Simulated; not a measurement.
Hs3+, configuration [Rn] 5f14 6d4 6f1 (not the ground configuration).

Method: Dirac Kohn-Sham, BLYP, spin-unpolarised, spherical densities, point nucleus; open shells are shared between the two j in proportion to 2j + 1; computed with a radial shooting solver on a logarithmic mesh with Libxc functionals.

Energy parts (eV):
total: -1169101.60
kinetic: 1633117.68
electron-nucleus: -3202233.97
Hartree: 417845.38
exchange-correlation: -17830.70

Orbitals (lengths in bohr, moments of r in powers of bohr):
| orbital | occ. | eigenvalue (eV) | <1/r> | small-component weight |
|---|---|---|---|---|
| 1s1/2 | 2 | -174545.2 | 173.9 | 1.90e-01 |
| 2s1/2 | 2 | -34869.97 | 45.85 | 4.64e-02 |
| 2p1/2 | 2 | -33742.01 | 45.51 | 4.65e-02 |
| 2p3/2 | 4 | -24873.02 | 27.52 | 3.59e-02 |
| 3s1/2 | 2 | -9259.951 | 16.13 | 1.62e-02 |
| 3p1/2 | 2 | -8758.475 | 15.95 | 1.61e-02 |
| 3p3/2 | 4 | -6630.916 | 11.16 | 1.30e-02 |
| 3d3/2 | 4 | -5911.229 | 11.06 | 1.29e-02 |
| 3d5/2 | 6 | -5533.045 | 10.30 | 1.22e-02 |
| 4s1/2 | 2 | -2608.217 | 6.860 | 6.23e-03 |
| 4p1/2 | 2 | -2374.511 | 6.717 | 6.12e-03 |
| 4p3/2 | 4 | -1777.447 | 5.085 | 4.91e-03 |
| 4d3/2 | 4 | -1431.507 | 4.916 | 4.68e-03 |
| 4d5/2 | 6 | -1331.939 | 4.646 | 4.43e-03 |
| 4f5/2 | 6 | -876.8182 | 4.427 | 4.08e-03 |
| 4f7/2 | 8 | -847.9934 | 4.326 | 3.97e-03 |
| 5s1/2 | 2 | -672.7072 | 3.145 | 2.30e-03 |
| 5p1/2 | 2 | -572.4553 | 3.021 | 2.18e-03 |
| 5p3/2 | 4 | -406.8249 | 2.387 | 1.70e-03 |
| 5d3/2 | 4 | -265.9037 | 2.178 | 1.46e-03 |
| 5d5/2 | 6 | -242.1322 | 2.066 | 1.36e-03 |
| 6s1/2 | 2 | -139.5665 | 1.359 | 6.32e-04 |
| 6p1/2 | 2 | -106.0933 | 1.237 | 5.38e-04 |
| 5f5/2 | 6 | -79.6461 | 1.651 | 9.14e-04 |
| 5f7/2 | 8 | -75.1403 | 1.607 | 8.75e-04 |
| 6p3/2 | 4 | -74.8106 | 0.9727 | 3.68e-04 |
| 6d3/2 | 1.6 | -38.1211 | 0.7362 | 2.12e-04 |
| 6d5/2 | 2.4 | -35.5399 | 0.6943 | 1.90e-04 |
| 6f5/2 | 0.428571 | -12.4065 | 0.3197 | 3.80e-05 |
| 6f7/2 | 0.571429 | -12.3053 | 0.3153 | 3.73e-05 |

The highest occupied level is 6f7/2 at -12.305 eV. The density falls to 0.001 e/bohr^3 at r = 4.40 bohr. Summed over all electrons, <r^2> = 65.04 bohr^2, which gives a Langevin (diamagnetic) susceptibility term of -51.5 x 10^-6 cm^3/mol.

The run behind this took 0.31 s on one thread of Arm Neoverse N1. The host was shared with other jobs, which can slow a run.
